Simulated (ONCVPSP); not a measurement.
## Bk: excitation energies, all-electron against ONCV

- Element: berkelium
- Generator: ONCVPSP 4.0.1
- Type: optimised norm-conserving Vanderbilt (ONCV)
- Functional: PBE
- Relativity: scalar-relativistic
- Frozen core: [Xe] 4f14 5d10
- Valence charge: 19
- Reference configuration: 5f9 6s2 6p6 6d1 7s1
- Partial waves: 6s+7s: rc 1.75 bohr, ncon 4, nbas 9, qcut 4.9 1/bohr, 2 projectors; 6p: rc 2.10 bohr, ncon 3, nbas 6, qcut 4.9 1/bohr, 2 projectors, debl 3.8 Ha; 6d: rc 3.35 bohr, ncon 3, nbas 7, qcut 4.4 1/bohr, 2 projectors, debl 1.9 Ha; 5f: rc 1.15 bohr, ncon 4, nbas 8, qcut 9.7 1/bohr, 2 projectors, debl 3.5 Ha
- Local potential: polynomial inside 1.05 bohr (lpopt 5, dvloc0 2 Ha)
- Core correction: none

Energies are relative to the spin-unpolarised reference configuration 5f9 6s2 6p6 6d1 7s1; without spin polarisation the order of configurations can differ from experiment. Not all tests gave a result: 1 of 4 tests not solved or not reliable.

| valence configuration | charge | ΔE all-electron (eV) | error AE − PS (meV) |
| --- | --- | --- | --- |
| 5f9 6s2 6p6 6d0 7s2 | 0 | -3.044 | +1.7 |
| 5f9 6s2 6p6 6d0 7s1 | +1 | 3.481 | -3.4 |
| 5f10 6s2 6p6 6d0 7s0 | +1 | 4.233 | -50 |

Note: ghosts flagged at negative energy: s at -225.5 eV, p at -3.1 eV; GHOST(+) flagged for d at 99.1 eV. A true bound ghost makes a file unfit for plane-wave use.

Cost: the ONCVPSP run behind this took 7.9 s on one thread (processor not recorded).
